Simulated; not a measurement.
Species: the zirconium ion Zr+. Configuration: [Kr] 4d2 5p1 (not the ground configuration). All-electron calculation, non-relativistic Kohn-Sham, RPBE, spin-polarised, spherical densities, point nucleus; open shells are filled with parallel spins first (spin-orbit coupling, left out, can overturn this in heavy ions); relativity is left out, which matters for an element this heavy. Program: a radial shooting solver on a logarithmic mesh with Libxc functionals.

Unscreened Slater integrals over Kohn-Sham orbitals (eV). They are taken over the spin-up orbitals.

\begin{tabular}{lr}
integral & value \\ \hline
F0(5p,5p) & 5.8436 \\
F2(5p,5p) & 3.1626 \\
F0(5p,4d) & 7.1353 \\
F2(5p,4d) & 2.3546 \\
G1(5p,4d) & 1.3032 \\
G3(5p,4d) & 1.0081 \\
F0(5p,4p) & 7.4633 \\
F2(5p,4p) & 1.5991 \\
G0(5p,4p) & 0.33145 \\
G2(5p,4p) & 0.42357 \\
F0(5p,4s) & 7.5284 \\
G1(5p,4s) & 0.47160 \\
F0(4d,4d) & 12.038 \\
F2(4d,4d) & 5.9460 \\
F4(4d,4d) & 3.8392 \\
F0(4d,4p) & 14.132 \\
F2(4d,4p) & 6.6498 \\
G1(4d,4p) & 8.0976 \\
G3(4d,4p) & 4.9000 \\
F0(4d,4s) & 14.560 \\
G2(4d,4s) & 5.6731 \\
F0(4p,4p) & 17.773 \\
F2(4p,4p) & 9.3619 \\
F0(4p,4s) & 18.650 \\
G1(4p,4s) & 12.686 \\
F0(4s,4s) & 19.685 \\
\end{tabular}

Derived for the open shells (J is the average intra-shell exchange parameter used in DFT+U). 4d: Racah B = F2/49 - 5 F4/441 = 0.07782 eV, C = 35 F4/441 = 0.3047 eV, C/B = 3.92, F4/F2 = 0.646, J = (F2 + F4)/14 = 0.6989 eV. 5p: J = F2/5 = 0.6325 eV.

The calculation behind this took 0.25 s on one thread (processor not recorded).
